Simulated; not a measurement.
`N=[C](O)[GaH2]` + `B1CN1` → `[GaH2][N]1BC1` + `N=CO`  (ligand exchange at a Ga–C bond)

Program: an electronic-structure code. Geometries: PBE0-D4/def2-TZVP. ΔE: electronic, gas phase. CCSD(T)/CBS is the MP2 limit (def2-TZVPP, def2-QZVPP) plus CCSD(T) − MP2 in def2-TZVPP, frozen cores. This one scheme is used for every species. DFT in def2-TZVPP. B3LYP here is the variant with VWN-RPA as its local correlation; programs differ in this. HSE06 is defined as in plane-wave codes. For Ga outer-core shells are correlated without core-valence functions, which leaves a few kJ/mol of doubt a bond. Scalar relativity is left out up to krypton. Each species was taken in one conformer, which may not be the lowest.

`N=[C](O)[GaH2]`:

Cartesian coordinates in Å:
```
N 1.576 0.129 -0.237
C 0.347 0.419 -0.128
O -0.039 1.695 -0.325
Ga -1.128 -0.853 0.318
H 1.745 -0.858 -0.065
H 0.765 2.200 -0.532
H -0.644 -2.327 0.550
H -2.621 -0.404 0.419
```

`B1CN1`:

Z-matrix (Å, degrees):
```
C
N 1 1.467
B 1 1.562 2 52.5
H 1 1.090 2 116.6 3 110.6
H 1 1.090 2 116.6 3 -110.6
H 2 1.002 1 135.2 3 180.0
H 3 1.183 1 155.2 2 -180.0
```

`[GaH2][N]1BC1`:

Z-matrix (Å, degrees):
```
C
N 1 1.494
B 1 1.538 2 53.5
H 1 1.089 2 116.1 3 -111.7
H 1 1.089 2 116.1 3 111.7
Ga 2 1.837 1 140.5 3 -179.9
H 3 1.184 1 155.3 2 179.9
H 6 1.560 2 115.7 1 -180.0
H 6 1.560 2 116.8 1 0.0
```

`N=CO`:

```xyz
6

N    -0.445    0.632    0.692
C     0.210   -0.224    0.042
O     0.090   -0.356   -1.282
H    -0.228    0.589    1.682
H     0.931   -0.945    0.434
H    -0.558    0.304   -1.568
```

```csv
level,ΔE (kcal/mol),difference from CCSD(T)/CBS
LDA (SPW92),-17.1,2.5
PBE-D4,-17.8,1.8
revPBE-D4,-18.0,1.6
BLYP-D4,-18.8,0.8
r2SCAN-D4,-19.9,-0.3
B97M-V,-20.7,-1.1
PBE0-D4,-18.8,0.8
B3LYP-D4,-19.5,0.1
r2SCAN0-D4,-20.2,-0.6
HSE06-D4,-18.8,0.8
BHLYP-D4,-20.9,-1.3
ωB97X-V,-19.2,0.4
ωB97M-V,-18.6,1.0
B2PLYP,-20.3,-0.7
PBE-QIDH,-20.3,-0.7
BLYP,-18.6,1.0
r2SCAN,-19.8,-0.2
PBE0,-18.7,0.9
r2SCANh,-20.0,-0.4
r2SCAN0,-20.2,-0.6
HSE06,-18.7,0.9
BHLYP,-20.7,-1.1
CAM-B3LYP,-19.4,0.2
LC-ωPBE,-18.5,1.1
RPA@PBE/def2-TZVPP,-19.7,-0.1
HF/def2-SVP,-23.3,-3.7
MP2/def2-SVP,-22.0,-2.4
CCSD/def2-SVP,-21.1,-1.5
CCSD(T)/def2-SVP,-20.9,-1.3
HF/def2-TZVPP,-23.2,-3.6
MP2/def2-TZVPP,-21.3,-1.7
SCS-MP2/def2-TZVPP,-21.5,-1.9
CCSD/def2-TZVPP,-20.6,-1.0
CCSD(T)/def2-TZVPP,-20.3,-0.7
HF/def2-QZVPP,-23.3,-3.7
MP2/def2-QZVPP,-20.9,-1.3
SCS-MP2/def2-QZVPP,-21.1,-1.5
HF/CBS(def2),-23.3,-3.7
MP2/CBS(def2),-20.6,-1.0
CCSD/CBS(def2),-19.9,-0.3
CCSD(T)/CBS,-19.6,0
```

(1) What do rigid-rotor, harmonic-oscillator terms from PBE0-D4/def2-TZVP frequencies (298.15 K, 1 bar) make of the CCSD(T)/CBS value? (Best estimate.)

Largest T1 diagnostic among the species: 0.015.

## Answers

(1) Computed: ΔZPE = +0.7 kcal/mol, ΔH = -19.1 kcal/mol, ΔS = -7 J/(mol·K), ΔG = -18.6 kcal/mol.

From BLYP to BHLYP (50 % exact exchange), in def2-TZVPP and without D4, ΔE moves by −2.1 kcal/mol. At CCSD(T), def2-SVP lies −1.3 kcal/mol from the extrapolated value and def2-TZVPP −0.7 kcal/mol. In def2-TZVPP, CCSD(T) changes the Hartree–Fock value by +2.9 kcal/mol (the triples alone add +0.4 kcal/mol) and MP2 changes it by +1.9 kcal/mol.

CCSD(T)/CBS has its own doubt, a few kJ/mol and more with outer-core shells, so smaller differences from it don't rank the levels.

Wall-clock times of runs on species here (6 to 9 atoms): revPBE-D4/def2-TZVPP single point (4 runs), 0.75 to 2.9 s each; LC-wPBE/def2-TZVPP single point (4 runs), 0.9 to 3.9 s each; CCSD(T)/def2-SVP single point (4 runs), 0.55 to 7.5 s each; wB97X-V/def2-TZVPP single point (4 runs), 2.4 to 12 s each; PBE0-D4/def2-TZVP relaxation (4 runs), 7 to 68 s each; CCSD(T)/def2-QZVPP single point (2 runs), 8.6 to 9.2 min each. They ran on 2 threads of various Arm Neoverse and Intel Xeon processors. The hosts were shared, so the times are rough. The program was a development build.
